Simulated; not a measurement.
Consider the substitution at a C–F bond: `[OH][AlH][CH2]F` + `C#CO` → `C#CO[CH2][AlH][OH]` + H–F.

Program: an electronic-structure code. Geometries: PBE0-D4/def2-TZVP. ΔE: electronic, gas phase. CCSD(T)/CBS adds triple-zeta CCSD(T) − MP2 to the extrapolated MP2 energy (def2 sets, frozen cores). This one scheme is used for every species. Functionals use def2-TZVPP. One conformer a species, not always the lowest.

(1) Is it downhill or uphill in electronic energy at CCSD(T)/CBS, and by how much? (An estimate is asked.)

(2) What do these levels give: PBE-D4, BLYP-D4, r2SCANh-D4, CAM-B3LYP-D4, PBE-QIDH, r2SCANh, HF/def2-SVP, CCSD/def2-SVP, CCSD(T)/def2-SVP, CCSD(T)/def2-TZVPP, HF/CBS(def2), MP2/CBS(def2)? (An estimate is asked.)

(3) What do rigid-rotor, harmonic-oscillator terms from PBE0-D4/def2-TZVP frequencies (298.15 K, 1 bar) make of the CCSD(T)/CBS value? (Best estimate.)

Largest T1 diagnostic among the species: 0.014.

Results:

(1) Computed: Downhill: ΔE = -50.6 kJ/mol.

(2) The program gave: PBE-D4 -45.4, BLYP-D4 -32.8, r2SCANh-D4 -48.9, CAM-B3LYP-D4 -30.9, PBE-QIDH -50.8, r2SCANh -46.6, HF/def2-SVP -3.5, CCSD/def2-SVP -26.6, CCSD(T)/def2-SVP -33.9, CCSD(T)/def2-TZVPP -49.9, HF/CBS(def2) -15.1, MP2/CBS(def2) -58.4 kJ/mol.

(3) The calculation gave: ΔZPE = -3.0 kJ/mol, ΔH = -52.5 kJ/mol, ΔS = -40 J/(mol·K), ΔG = -40.5 kJ/mol. Modes under 50 cm⁻¹ make the entropy rough.

In def2-TZVPP, CCSD(T) changes the Hartree–Fock value by −35.4 kJ/mol (the triples alone add −8.0 kJ/mol) and MP2 changes it by −43.2 kJ/mol. The D4 term adds −13.2 kJ/mol with B3LYP and −7.2 kJ/mol with PBE0; it sums over pairs of atoms, weighted by their polarisabilities, and B3LYP, whose exchange is more repulsive, gets the larger term. From BLYP to BHLYP (50 % exact exchange), in def2-TZVPP and without D4, ΔE moves by −7.9 kJ/mol.

B3LYP here is the variant with VWN-RPA as its local correlation; programs differ in this.

Wall-clock times of runs on species here (2 to 11 atoms): BLYP-D4/def2-TZVPP single point (4 runs), 0.15 to 2 s each; PBE-D4/def2-TZVPP single point (4 runs), 0.2 to 2.4 s each; CAM-B3LYP-D4/def2-TZVPP single point (4 runs), 0.2 to 3.1 s each; B3LYP-D4/def2-TZVPP single point (4 runs), 0.25 to 4.2 s each; PBE0-D4/def2-TZVP relaxation (4 runs), 0.76 to 96 s each; PBE0-D4/def2-TZVP vibrational analysis (4 runs), 1.2 s to 2.5 min each. They ran on 2 to 4 threads of Arm Neoverse V1 or Arm Neoverse V2 (where recorded). Some hosts were shared, so the times are rough. The program was a development build.
